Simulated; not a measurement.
Reactions of F₂H₅NOSi₂ (`O[SiH](F)N[SiH2]F`).

Gas-phase electronic energies from the program, PBE0-D4/def2-TZVP geometries. CCSD(T)/CBS is the MP2 limit (def2-TZVPP, def2-QZVPP) plus CCSD(T) − MP2 in def2-TZVPP, frozen cores. This one scheme is used for every species, atoms too. Functionals use def2-TZVPP. Open shells (•) are unrestricted, without spin–orbit coupling. Spin–orbit coupling would lower the free atoms: a little for F, O, Si. Bonds to Ge are less sure, by a few kJ/mol each and by 10 to 20 or more in all where they break to atoms, as the def2 sets lack core-valence functions. Scalar relativity is left out up to krypton. Each species was taken in one conformer, which may not be the lowest.

```json
{"reaction": "`O[SiH](F)N[SiH2]F` + `C=C([SiH3])CCl` → `C=C(CCl)[SiH2]F` + `O[SiH](F)N[SiH3]`", "CCSD(T)/CBS(def2) (eV)": "0.18"}
{"reaction": "`O[SiH](F)N[SiH2]F` + SiH₄ → `O[SiH](F)[SiH3]` + `N[SiH2]F`", "CCSD(T)/CBS(def2) (eV)": "0.96"}
{"reaction": "`O[SiH](F)N[SiH2]F` + `N=CF` → `F/C=N/[SiH2]F` + `N[SiH](O)F`", "CCSD(T)/CBS(def2) (eV)": "0.11"}
{"reaction": "`O[SiH](F)N[SiH2]F` → `N[SiH](O)F` + `F[SiH]`", "CCSD(T)/CBS(def2) (eV)": "2.90"}
{"reaction": "`O[SiH](F)N[SiH2]F` + `CN[SiH2]O` → `CN([SiH2]O)[SiH](O)F` + `N[SiH2]F`", "CCSD(T)/CBS(def2) (eV)": "?"}
{"reaction": "`O[SiH](F)N[SiH2]F` → 2 F• + 5 H• + N• + O• + 2 Si•", "CCSD(T)/CBS(def2) (eV)": "44.17"}
{"reaction": "`O[SiH](F)N[SiH2]F` + `O=CO` → `O=CO[SiH2]F` + `N[SiH](O)F`", "CCSD(T)/CBS(def2) (eV)": "-0.19"}
{"reaction": "`O[SiH](F)N[SiH2]F` + `[OH][GeH3]` → `O[SiH](F)[O][GeH3]` + `N[SiH2]F`", "CCSD(T)/CBS(def2) (eV)": "?"}
{"reaction": "`O[SiH](F)N[SiH2]F` → `[NH][SiH](O)F`• + `F[SiH2]`•", "CCSD(T)/CBS(def2) (eV)": "?"}
{"reaction": "`O[SiH](F)N[SiH2]F` → `N[SiH2]F` + `O[Si]F`", "CCSD(T)/CBS(def2) (eV)": "2.25"}
```

Question: Fill in the missing values. (An estimate is asked.)

Answer: the program gave: `O[SiH](F)N[SiH2]F` + `CN[SiH2]O` → `CN([SiH2]O)[SiH](O)F` + `N[SiH2]F`: -0.02 eV; `O[SiH](F)N[SiH2]F` + `[OH][GeH3]` → `O[SiH](F)[O][GeH3]` + `N[SiH2]F`: -0.66 eV; `O[SiH](F)N[SiH2]F` → `[NH][SiH](O)F`• + `F[SiH2]`•: +5.47 eV.

Largest T1 diagnostic: 0.016, for `O=CO`.

Wall times of runs on species here (3 to 15 atoms): PBE0-D4/def2-TZVPP single point (20 runs), 0.4 to 10 s each on 2 to 4 threads, plus one NVIDIA H100 GPU for 3 of the runs; CCSD(T)/def2-TZVPP single point (20 runs), 0.75 s to 5.7 min each on 2 to 4 threads, plus one NVIDIA H100 GPU for 5 of the runs; MP2/def2-QZVPP single point (11 runs), 3.3 to 48 s each on 2 to 4 threads, plus one NVIDIA H100 GPU for 3 of the runs; PBE0-D4/def2-TZVP vibrational analysis (15 runs), 3.7 s to 5 min each on 2 to 4 threads. They ran on various AMD EPYC, Arm Neoverse and Intel Xeon processors (where recorded). Some hosts and some GPUs were shared, and the program was a development build.
